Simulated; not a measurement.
`FC[SiH]1C[SiH2]1` + H₂ → `C1[SiH2][SiH2]1` + `CF`  (hydrogenolysis of the Si–C bond)

Gas-phase electronic energies from the program, PBE0-D4/def2-TZVP geometries. CCSD(T)/CBS is the MP2 limit (def2-TZVPP, def2-QZVPP) plus CCSD(T) − MP2 in def2-TZVPP, frozen cores. This one scheme is used for every species. DFT in def2-TZVPP. B3LYP here is the variant with VWN-RPA as its local correlation; programs differ in this. HSE06 is defined as in plane-wave codes. One conformer a species, not always the lowest. Close contacts that the SMILES don't draw, and that count in the energies: H···Si 1.63 Å in `FC[SiH]1C[SiH2]1`.

`FC[SiH]1C[SiH2]1`:

```xyz
12

F     1.148   -1.474    1.915
C     0.040   -1.263    1.102
Si    0.024    0.529    0.508
C     0.737    0.916   -1.124
Si   -1.146    0.933   -1.669
H    -0.859   -1.508    1.677
H     0.095   -1.944    0.247
H     0.175    1.501    1.616
H     1.232    1.879   -1.222
H     1.324    0.114   -1.568
H    -1.272   -0.589   -1.551
H    -1.498    0.906    0.069
```

H₂:

```xyz
2

H     0.124   -0.317   -0.153
H    -0.124    0.317    0.153
```

`C1[SiH2][SiH2]1`:

Z-matrix (Å, degrees):
```
C
Si 1 1.897
Si 1 1.897 2 72.6
H 1 1.088 2 117.1 3 112.0
H 1 1.088 2 117.1 3 -112.1
H 2 1.482 1 116.2 3 -111.6
H 2 1.482 1 116.2 3 111.6
H 3 1.482 1 116.2 2 111.6
H 3 1.482 1 116.2 2 -111.6
```

`CF`:

Cartesian coordinates in Å:
```
C -0.034 -0.031 -0.040
F 0.731 0.675 0.860
H 0.624 -0.519 -0.763
H -0.705 0.659 -0.556
H -0.616 -0.783 0.498
```

| level | ΔE (kJ/mol) | difference from CCSD(T)/CBS |
| --- | --- | --- |
| LDA (SPW92) | -54.9 | 17.9 |
| B3LYP-D4 | -69.4 | 3.4 |
| r2SCANh-D4 | -74.6 | -1.8 |
| r2SCAN0-D4 | -78.1 | -5.3 |
| HSE06-D4 | -71.3 | 1.5 |
| HSE06 | -77.9 | -5.1 |
| CCSD/def2-SVP | -92.9 | -20.1 |
| SCS-MP2/def2-QZVPP | -80.9 | -8.1 |
| HF/CBS(def2) | -115.8 | -43.0 |
| MP2/CBS(def2) | -73.0 | -0.2 |
| CCSD(T)/CBS | -72.8 | 0 |

Largest T1 diagnostic among the species: 0.014.

From BLYP to BHLYP (50 % exact exchange), in def2-TZVPP and without D4, ΔE moves by −18.2 kJ/mol. At CCSD(T), def2-SVP lies −15.3 kJ/mol from the extrapolated value and def2-TZVPP −0.5 kJ/mol. The D4 term adds +12.7 kJ/mol with B3LYP and +6.9 kJ/mol with PBE0; it sums over pairs of atoms, weighted by their polarisabilities, and B3LYP, whose exchange is more repulsive, gets the larger term.

CCSD(T)/CBS has its own doubt, a few kJ/mol and more with outer-core shells, so smaller differences from it don't rank the levels.

Wall times of runs on species here (2 to 12 atoms): HSE06-D4/def2-TZVPP single point, 0.65 s on 2 threads; PBE0-D4/def2-TZVPP single point (4 runs), 0.05 to 3.8 s each on 2 to 4 threads; B3LYP-D4/def2-TZVPP single point (4 runs), 0.1 to 7 s each on 2 to 4 threads; CCSD(T)/def2-QZVPP single point (2 runs), 0.15 to 16 s each on 2 threads; CCSD(T)/def2-TZVPP single point (4 runs), 0.1 s to 3.5 min each on 2 to 4 threads; PBE0-D4/def2-TZVP vibrational analysis (4 runs), 0.15 s to 3 min each on 2 to 4 threads. They ran on AMD EPYC 7B13 or Arm Neoverse V2 (where recorded). Some hosts were shared, so the times are rough. The program was a development build.
